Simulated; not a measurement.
Ds, 110 electrons, occupied as [Rn] 5f14 6d9 7s1 (a chosen configuration; the ground configuration is not known).

Method: scalar-relativistic Kohn-Sham, BLYP, spin-unpolarised, spherical densities, finite nucleus; Fermi nuclear charge, rms radius 6.05 fm (estimated from 0.836 A^(1/3) + 0.57 fm); computed with a radial shooting solver on a logarithmic mesh with Libxc functionals.

Energy parts (eV):
part                       energy
total                 -1215693.18
kinetic                1583946.38
electron-nucleus      -3217660.21
Hartree                 436001.19
exchange-correlation    -17980.54

Orbitals (lengths in bohr, moments of r in powers of bohr):
orbital,occ.,eigenvalue (eV),<r^2>,<r^4>
1s,2,-182931.1,0.0001500,6.989e-08
2s,2,-36900.98,0.002185,8.616e-06
2p,6,-28090.94,0.002232,0.00001009
3s,2,-9832.647,0.01418,0.0003059
3p,6,-7475.551,0.01679,0.0004419
3d,10,-5986.275,0.01431,0.0003549
4s,2,-2772.034,0.06346,0.005735
4p,6,-2008.735,0.07954,0.009135
4d,10,-1441.822,0.08580,0.01112
4f,14,-907.3046,0.07803,0.01026
5s,2,-699.5460,0.2468,0.08443
5p,6,-446.9957,0.3293,0.1526
5d,10,-242.6755,0.4265,0.2672
5f,14,-55.5055,0.6610,0.7532
6s,2,-117.9784,1.059,1.580
6p,6,-52.5804,1.696,4.238
6d,9,-5.5912,4.540,41.21
7s,1,-7.8972,8.114,106.8

The highest occupied level is 6d at -5.591 eV. Summed over all electrons, <r^2> = 80.10 bohr^2, which gives a Langevin (diamagnetic) susceptibility term of -63.4 x 10^-6 cm^3/mol. The electron density at the nucleus is 3.364e+07 e/bohr^3 (large components only). The density falls to 0.001 e/bohr^3 at r = 4.46 bohr.

Time and hardware: the calculation behind this needed 0.19 s of wall time on one thread (processor not recorded).
